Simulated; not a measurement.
Correlation energies from several functionals, in hartree. Species: Fr4+ [Hg] 6p3; Cm+ [Rn] 5f7 7s2. All-electron calculation, non-relativistic Kohn-Sham, exchange-only PBE, spin-polarised, spherical densities, point nucleus. Program: a radial shooting solver on a logarithmic mesh with Libxc functionals. Every spin shell is full or empty, so the densities are truly spherical. Functionals are evaluated on that one density, not self-consistently.

| functional | Fr4+ | Cm+ |
|---|---|---|
| PW92 | -8.8823 | -10.088 |
| Chachiyo | -8.7886 | -9.9765 |
| PBE | -5.2228 | -6.0089 |
| PBEsol | -5.8427 | -6.7072 |
| LYP | -4.5707 | -5.1874 |
| P86 | -5.8704 | -6.7446 |
| PW91 | -5.6088 | -6.4375 |
| AM05 | -8.3863 | -9.5404 |
| OP (B88) | -4.4839 | -5.0935 |
| TPSS | -5.2184 | -6.0069 |
| revTPSS | -5.2586 | -6.0544 |
| SCAN | -5.2505 | -6.0808 |
| Tao-Mo | -5.1105 | -5.8933 |

Of two timed runs behind this, the shorter took 0.28 s of wall time and the longer 0.32 s, on one thread (processor not recorded).
